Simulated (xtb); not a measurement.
xtb input (GFN2-xTB):

```bash
xtb mol.xyz --gfn 2 --ohess tight --chrg 1 --uhf 0
```
mol.xyz:
```
6

Br     1.52982017     0.60965322     1.17210780
H      0.03108367     0.60478230     1.14172088
O     -0.54042806    -0.17878115    -0.55740642
H     -0.99679746    -0.84405323    -0.98786566
H      0.27554552     0.01419768    -1.16216878
H     -0.36526669    -0.20566914     0.40019024
```

Output:

```
           -------------------------------------------------
          |                Calculation Setup                |
           -------------------------------------------------

molecular fragmentation (1/2 indicates fragments):
112222
# atoms in fragment 1/2:     2     4
 fragment masses (1/2) :       80.91       19.02
CMA distance (Bohr)    :   5.265
constraining FC (au)   :  0.0500

           -------------------------------------------------
          |                 G F N 2 - x T B                 |
           -------------------------------------------------

        Reference                      10.1021/acs.jctc.8b01176
      * Hamiltonian:
        H0-scaling (s, p, d)           1.850000    2.230000    2.230000
        zeta-weighting                 0.500000
      * Dispersion:
        s8                             2.700000
        a1                             0.520000
        a2                             5.000000
        s9                             5.000000
      * Repulsion:
        kExp                           1.500000    1.000000
        rExp                           1.000000
      * Coulomb:
        alpha                          2.000000
        third order                    shell-resolved
        anisotropic                    true
        a3                             3.000000
        a5                             4.000000
        cn-shift                       1.200000
        cn-exp                         4.000000
        max-rad                        5.000000

          ...................................................
          :                      SETUP                      :
          :.................................................:
          :  # basis functions                  18          :
          :  # atomic orbitals                  17          :
          :  # shells                            9          :
          :  # electrons                        16          :
          :  max. iterations                   250          :
          :  Hamiltonian                  GFN2-xTB          :
          :  restarted?                      false          :
          :  GBSA solvation                  false          :
          :  PC potential                    false          :
          :  electronic temp.          300.0000000     K    :
          :  accuracy                    1.0000000          :
          :  -> integral cutoff          0.2500000E+02      :
          :  -> integral neglect         0.1000000E-07      :
          :  -> SCF convergence          0.1000000E-05 Eh   :
          :  -> wf. convergence          0.1000000E-03 e    :
          :  Broyden damping             0.4000000          :
          :  net charge                          1          :
          :  unpaired electrons                  0          :
          ...................................................

[...]
           -------------------------------------------------

      molecular mass/u    :       99.9346957
   center of mass at/Å    :        0.6214649       0.3216134       1.0556519
  moments of inertia/u·Å² :        0.2343969E+01   0.1629354E+03   0.1632359E+03
rotational constants/cm⁻¹ :        0.7191917E+01   0.1034621E+00   0.1032716E+00

 * 4 selected distances

     #   Z          #   Z                                           value/Å
     1  35 Br       2   1 H                                       1.3804137 (max)
     3   8 O        4   1 H                                       0.9801255
     3   8 O        5   1 H                                       0.9801193 (min)
     3   8 O        6   1 H                                       1.0047063

 * 2 distinct bonds (by element types)

   Z      Z             #   av. dist./Å        max./Å        min./Å
   1 H    8 O           3     0.9883171     1.0047063     0.9801193
   1 H   35 Br          1     1.3804137     1.3804137     1.3804137

           -------------------------------------------------
          |               Frequency Printout                |
           -------------------------------------------------
 projected vibrational frequencies (cm⁻¹)
eigval :       -0.00    -0.00     0.00     0.00     0.00     0.00
eigval :      111.78   137.84   168.87   190.90   346.38  1047.45
eigval :     1353.52  1368.70  2547.39  2869.42  3331.68  3369.18
 reduced masses (amu)
   1: 73.63   2: 77.53   3: 14.40   4: 44.20   5: 25.29   6: 16.37   7:  2.39   8:  2.52
   9: 22.91  10:  1.03  11:  5.31  12:  3.00  13:  1.86  14:  1.85  15:  1.97  16:  1.96
  17:  2.15  18:  1.43
 IR intensities (km·mol⁻¹)
   1:  3.02   2:  1.86   3: 10.90   4: 12.14   5: 12.08   6:  7.07   7:184.92   8:352.71
   9: 98.23  10:  0.43  11: 53.97  12:553.06  13: 88.07  14:199.87  15: 98.89  16:******
  17:292.65  18:117.83
 Raman intensities (Ä⁴*amu⁻¹)
   1:  0.00   2:  0.00   3:  0.00   4:  0.00   5:  0.00   6:  0.00   7:  0.00   8:  0.00
   9:  0.00  10:  0.00  11:  0.00  12:  0.00  13:  0.00  14:  0.00  15:  0.00  16:  0.00
  17:  0.00  18:  0.00
 output can be read by thermo (or use thermo option).
 writing <g98.out> molden fake output.
 recommended (thermochemical) frequency scaling factor: 1.0
           -------------------------------------------------
          |             Thermodynamic Functions             |
           -------------------------------------------------

cs  symmetry found (for desy threshold:  0.10E+00) used in thermo
Note: The following floating-point exceptions are signalling: IEEE_UNDERFLOW_FLAG IEEE_DENORMAL
normal termination of xtb

          ...................................................
          :                      SETUP                      :
          :.................................................:
          :  # frequencies                          12      :
          :  # imaginary freq.                       0      :
          :  linear?                             false      :
          :  only rotor calc.                    false      :
          :  symmetry                               cs      :
          :  rotational number                       1      :
          :  scaling factor                  1.0000000      :
          :  rotor cutoff                   50.0000000 cm⁻¹ :
          :  imag. cutoff                  -20.0000000 cm⁻¹ :
          :.................................................:

    mode    ω/cm⁻¹     T·S(HO)/kcal·mol⁻¹    T·S(FR)/kcal·mol⁻¹   T·S(vib)
   ------------------------------------------------------------------------
       1    111.78    -0.96536 ( 96.15%)    -0.81782 (  3.85%)    -0.95968
       2    137.84    -0.84485 ( 98.30%)    -0.75581 (  1.70%)    -0.84334
       3    168.87    -0.72988 ( 99.24%)    -0.69573 (  0.76%)    -0.72962
       4    190.90    -0.66163 ( 99.53%)    -0.65943 (  0.47%)    -0.66162
   ------------------------------------------------------------------------

   temp. (K)  partition function   enthalpy   heat capacity  entropy
                                   cal/mol     cal/K/mol   cal/K/mol   J/K/mol
 298.15  VIB   18.3                 1868.028      9.680     12.016
         ROT  0.191E+05              888.752      2.981     22.567
         INT  0.349E+06             2756.781     12.661     34.584
         TR   0.967E+27             1481.254      4.968     39.698
         TOT                        4238.0345    17.6287    74.2819   310.7955

       T/K    H(0)-H(T)+PV         H(T)/Eh          T*S/Eh         G(T)/Eh
   ------------------------------------------------------------------------
    298.15    0.675374E-02    0.451251E-01    0.352937E-01    0.983141E-02
   ------------------------------------------------------------------------

         :::::::::::::::::::::::::::::::::::::::::::::::::::::
         ::                  THERMODYNAMIC                  ::
         :::::::::::::::::::::::::::::::::::::::::::::::::::::
         :: total free energy          -9.693973617092 Eh   ::
         ::.................................................::
         :: total energy               -9.703805027752 Eh   ::
         :: zero point energy           0.038371404244 Eh   ::
         :: G(RRHO) w/o ZPVE           -0.028539993584 Eh   ::
         :: G(RRHO) contrib.            0.009831410659 Eh   ::
         :::::::::::::::::::::::::::::::::::::::::::::::::::::

optimized geometry written to: xtbopt.xyz

           -------------------------------------------------
          | TOTAL ENERGY               -9.703805027752 Eh   |
          | TOTAL ENTHALPY             -9.658679885703 Eh   |
          | TOTAL FREE ENERGY          -9.693973617092 Eh   |
          | GRADIENT NORM               0.000168160375 Eh/α |
          | HOMO-LUMO GAP               6.863392141290 eV   |
           -------------------------------------------------

------------------------------------------------------------------------
------------------------------------------------------------------------
 total:
 SCF:
 ANC optimizer:
 analytical hessian:
```

It need not be the lowest isomer of its formula.
